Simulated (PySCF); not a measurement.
Al(H)2(OH)(MeCN) (C₂H₆AlNO), SMILES N#CC.[AlH2][OH] (of its parts, which are bonded in the computed structure), neutral, multiplicity 1.

The structure is a stationary point at PBE0-D3(BJ)/def2-SVP. The structure was generated by enumeration; whether it is a known compound was not checked.

These are PBE0-D3(BJ)/def2-SVP (PySCF) values and carry that method's errors.

Frequencies are harmonic and unscaled.

Computed normal modes with their intensities:
```json
[
 {"mode": "1", "ν (cm⁻¹)": "14", "IR (km/mol)": "0.3", "moving atoms (share of kinetic energy)": "H 94 %"},
 {"mode": "2", "ν (cm⁻¹)": "60", "IR (km/mol)": "1.7", "moving atoms (share of kinetic energy)": "O 35 %, N 25 %, C 21 %, H 15 %"},
 {"mode": "3", "ν (cm⁻¹)": "88", "IR (km/mol)": "2.2", "moving atoms (share of kinetic energy)": "N 47 %, H 26 %, C 22 %"},
 {"mode": "4", "ν (cm⁻¹)": "202", "IR (km/mol)": "15.3", "moving atoms (share of kinetic energy)": "O 34 %, N 27 %, C 22 %, H 9 %, Al 8 %"},
 {"mode": "5", "ν (cm⁻¹)": "246", "IR (km/mol)": "64.3", "moving atoms (share of kinetic energy)": "H 87 %"},
 {"mode": "6", "ν (cm⁻¹)": "300", "IR (km/mol)": "53.7", "moving atoms (share of kinetic energy)": "Al 53 %, C 23 %, H 13 %, N 9 %"},
 {"mode": "7", "ν (cm⁻¹)": "391", "IR (km/mol)": "5.7", "moving atoms (share of kinetic energy)": "C 51 %, H 35 %, N 13 %"},
 {"mode": "8", "ν (cm⁻¹)": "423", "IR (km/mol)": "6.5", "moving atoms (share of kinetic energy)": "C 46 %, N 33 %, H 19 %"},
 {"mode": "9", "ν (cm⁻¹)": "490", "IR (km/mol)": "103.7", "moving atoms (share of kinetic energy)": "H 85 %"},
 {"mode": "10", "ν (cm⁻¹)": "544", "IR (km/mol)": "33.0", "moving atoms (share of kinetic energy)": "H 79 %, N 15 %"},
 {"mode": "11", "ν (cm⁻¹)": "668", "IR (km/mol)": "222.8", "moving atoms (share of kinetic energy)": "H 73 %, O 19 %, Al 9 %"},
 {"mode": "12", "ν (cm⁻¹)": "718", "IR (km/mol)": "492.3", "moving atoms (share of kinetic energy)": "H 90 %"},
 {"mode": "13", "ν (cm⁻¹)": "757", "IR (km/mol)": "67.2", "moving atoms (share of kinetic energy)": "H 74 %, O 23 %"},
 {"mode": "14", "ν (cm⁻¹)": "835", "IR (km/mol)": "220.3", "moving atoms (share of kinetic energy)": "Al 37 %, H 32 %, O 31 %"},
 {"mode": "15", "ν (cm⁻¹)": "989", "IR (km/mol)": "3.7", "moving atoms (share of kinetic energy)": "C 52 %, N 29 %, H 19 %"},
 {"mode": "16", "ν (cm⁻¹)": "1033", "IR (km/mol)": "7.9", "moving atoms (share of kinetic energy)": "H 65 %, C 35 %"},
 {"mode": "17", "ν (cm⁻¹)": "1034", "IR (km/mol)": "8.0", "moving atoms (share of kinetic energy)": "H 65 %, C 35 %"},
 {"mode": "18", "ν (cm⁻¹)": "1379", "IR (km/mol)": "3.9", "moving atoms (share of kinetic energy)": "H 75 %, C 24 %"},
 {"mode": "19", "ν (cm⁻¹)": "1429", "IR (km/mol)": "16.7", "moving atoms (share of kinetic energy)": "H 97 %"},
 {"mode": "20", "ν (cm⁻¹)": "1430", "IR (km/mol)": "16.6", "moving atoms (share of kinetic energy)": "H 97 %"},
 {"mode": "21", "ν (cm⁻¹)": "1864", "IR (km/mol)": "295.3", "moving atoms (share of kinetic energy)": "H 96 %"},
 {"mode": "22", "ν (cm⁻¹)": "1901", "IR (km/mol)": "177.4", "moving atoms (share of kinetic energy)": "H 97 %"},
 {"mode": "23", "ν (cm⁻¹)": "2463", "IR (km/mol)": "54.4", "moving atoms (share of kinetic energy)": "C 61 %, N 39 %"},
 {"mode": "24", "ν (cm⁻¹)": "3076", "IR (km/mol)": "1.6", "moving atoms (share of kinetic energy)": "H 97 %"},
 {"mode": "25", "ν (cm⁻¹)": "3186", "IR (km/mol)": "5.5", "moving atoms (share of kinetic energy)": "H 90 %, C 10 %"},
 {"mode": "26", "ν (cm⁻¹)": "3187", "IR (km/mol)": "5.4", "moving atoms (share of kinetic energy)": "H 90 %, C 10 %"},
 {"mode": "27", "ν (cm⁻¹)": "3981", "IR (km/mol)": "58.8", "moving atoms (share of kinetic energy)": "H 94 %"}
]
```
